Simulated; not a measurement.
Consider the redistribution: `N[SiH2][GaH2]` + `C=CO[Si](O)(O)O` → `O[Si](O)(O)[O][GaH2]` + `C=C[SiH2]N`.

Isolated molecules relaxed with PBE0-D4/def2-TZVP; ΔE leaves out vibrations. CBS: MP2 limit from def2 TZ/QZ plus the TZ coupled-cluster correction, frozen cores. For Ga outer-core shells are correlated without core-valence functions, which leaves a few kJ/mol of doubt a bond. Scalar relativity is left out up to krypton. One conformer a species, not always the lowest. Close contacts that the SMILES don't draw, and that count in the energies: Ga···O 2.20 Å in `O[Si](O)(O)[O][GaH2]`.

```
               species  MP2/def2-TZVPP energy (Eh)
       `N[SiH2][GaH2]`                 -2270.74140
     `C=CO[Si](O)(O)O`                  -669.38276
`O[Si](O)(O)[O][GaH2]`                 -2516.25756
          `C=C[SiH2]N`                  -423.93487
```

Problem. Work out ΔE.

Solution. ΔE = (-2516.25756) + (-423.93487) − (-2270.74140) − (-669.38276) = -0.06827 Eh = -179.2 kJ/mol. CCSD(T)/CBS gives -165.3 kJ/mol.

Largest T1 diagnostic among the species: 0.013.

From PBE to PBE0 (25 % exact exchange), in def2-TZVPP and without D4, ΔE moves by −7.3 kJ/mol. In def2-TZVPP, CCSD(T) changes the Hartree–Fock value by −10.3 kJ/mol (the triples alone add −2.1 kJ/mol) and MP2 changes it by −21.9 kJ/mol.

Wall-clock times of runs on species here: PBE0-D4/def2-TZVP vibrational analysis (3 runs), 1.8 to 5.3 min each. They ran on 2 threads of AMD EPYC 7R13 or Arm Neoverse V2 (where recorded), plus one NVIDIA H100 GPU for one of the runs. Some shared hosts and GPUs; development build.
